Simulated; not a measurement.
`C#C[O][In]([CH3])[F]` + HCl → `[CH3][In]([F])[Cl]` + `C#CO` at 298.15 K and 1 bar (ligand exchange at the In–O bond).

Program: an electronic-structure code. Geometries: PBE0-D4/def2-TZVP. ΔE: electronic, gas phase. CBS: MP2 limit from def2 TZ/QZ plus the TZ coupled-cluster correction, frozen cores. This one scheme is used for every species. def2 core potentials past Kr. For In outer-core shells are correlated without core-valence functions, which leaves a few kJ/mol of doubt a bond. Each species was taken in one conformer, which may not be the lowest.

| species | CCSD(T)/CBS energy (Eh) | H − E (kJ/mol) | S (J/(mol·K)) |
| --- | --- | --- | --- |
| `C#C[O][In]([CH3])[F]` | -481.31003 | 183.2 | 415.2 |
| HCl | -460.38127 | 26.6 | 186.8 |
| `[CH3][In]([F])[Cl]` | -789.33016 | 121.3 | 366.9 |
| `C#CO` | -152.38380 | 96.3 | 247.0 |

H − E and S are ideal-gas, rigid-rotor, harmonic terms from PBE0-D4/def2-TZVP, for one conformer and one mirror image of each species. 1 Eh = 2625.50 kJ/mol, R = 8.31446 J/(mol·K).

Question: By hand: ΔE, ΔH, ΔS and ΔG.

Answer: ΔE = (-789.33016) + (-152.38380) − (-481.31003) − (-460.38127) = -0.02266 Eh = -59.5 kJ/mol. Δ(H − E) = 121.3 + 96.3 − 183.2 − 26.6 = 7.8, so ΔH = -51.7 kJ/mol. ΔS = 366.9 + 247.0 − 415.2 − 186.8 = 11.9 J/(mol·K). ΔG = -51.7 − 298.15 × (11.9)/1000 = -55.2 kJ/mol.

Question: By hand: the equilibrium constant, and the temperature at which ΔG would vanish if ΔH and ΔS stayed fixed.

Answer: log₁₀ K = −ΔG/(RT ln 10) = 9.7. ΔH and −TΔS have one sign here, so there is no such temperature.

The number of gas molecules stays the same, so ΔS is small and ΔH decides. A doubt of 5 kJ/mol in ΔE shifts log₁₀ K by 0.9 here. Other conformers and mirror images would add mixing entropy, several J/(mol·K) or more a flexible species. Modes under 60 cm⁻¹, often nearly free rotors, make the harmonic entropy too high. These are equilibria of isolated gas molecules and say nothing of rates. Largest T1 diagnostic: 0.016 (customary marks: 0.02 for closed shells, 0.045 for open ones).

ΔS is within the doubt of such terms, so its sign, and with it that verdict, could turn.

Wall times of runs on species here (2 to 10 atoms): PBE0-D4/def2-TZVP relaxation (4 runs), 0.65 s to 2.5 min each; PBE0-D4/def2-TZVP vibrational analysis (4 runs), 1.5 s to 3.6 min each. They ran on 2 to 4 threads of Arm Neoverse V1 or Arm Neoverse V2 (where recorded). Some hosts were shared with other jobs. The program was a development build.
